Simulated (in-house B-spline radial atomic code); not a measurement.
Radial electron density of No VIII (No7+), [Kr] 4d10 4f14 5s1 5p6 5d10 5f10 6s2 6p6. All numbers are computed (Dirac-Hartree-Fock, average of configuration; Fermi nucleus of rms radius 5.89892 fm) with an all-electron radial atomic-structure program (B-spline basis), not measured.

Columns: r (bohr), 4πr²n(r) (electrons per bohr), bar.

```
0.000196    4.742 #
0.000243    6.507 #
0.000302    8.858 ##
0.000374    11.88 ###
0.000464    15.83 ###
0.000576    20.92 #####
0.000714    27.37 ######
0.000886    35.53 ########
  0.0011    45.68 ##########
 0.00136    57.76 #############
 0.00169    72.43 ################
  0.0021    89.26 ###################
  0.0026    107.4 #######################
 0.00323    126.4 ############################
   0.004    144.1 ###############################
 0.00496    158.6 ###################################
 0.00616    167.5 ####################################
 0.00764    168.9 #####################################
 0.00948    163.1 ####################################
  0.0118    153.2 #################################
  0.0146    146.1 ################################
  0.0181    148.9 ################################
  0.0224    164.7 ####################################
  0.0278    187.6 #########################################
  0.0345      202 ############################################
  0.0428    195.2 ###########################################
  0.0531    174.4 ######################################
  0.0659    165.8 ####################################
  0.0817    183.9 ########################################
   0.101    201.5 ############################################
   0.126    180.7 #######################################
   0.156    141.2 ###############################
   0.193    134.8 #############################
    0.24    151.9 #################################
   0.298    132.6 #############################
   0.369    82.97 ##################
   0.458     55.5 ############
   0.568    53.32 ############
   0.704    46.55 ##########
   0.874    32.76 #######
    1.08    21.61 #####
    1.34    12.75 ###
    1.67     5.52 #
    2.07     1.56 
    2.57   0.2461 
    3.18  0.01989 
    3.95 0.0006359 
     4.9 6.905e-06
```

On this grid the curve has 4 maxima, near 0.00764, 0.0345, 0.101, 0.24 bohr.

The 5f5/2 radial function P(r) = rR(r), positive near the nucleus, with its small component Q(r) (sign convention: Q ≈ (P' + κP/r)/2c):

| r (bohr) | P | Q |
| --- | --- | --- |
| 0.0146 | 0.001331 | 0.001819 |
| 0.0224 | 0.005536 | 0.005118 |
| 0.0345 | 0.02171 | 0.01306 |
| 0.0531 | 0.07527 | 0.02841 |
| 0.0817 | 0.216 | 0.04877 |
| 0.126 | 0.4683 | 0.05837 |
| 0.193 | 0.6451 | 0.03642 |
| 0.298 | 0.3111 | -0.008137 |
| 0.458 | -0.5856 | -0.03129 |
| 0.704 | -1.177 | -0.01986 |
| 1.08 | -0.8949 | -0.004626 |
| 1.67 | -0.3262 | 0.0001625 |
| 2.57 | -0.04901 | 0.0001922 |
| 3.95 | -0.001847 | 1.159e-05 |

Cost: the run behind this took 1.7 s of wall time on one thread (processor not recorded).
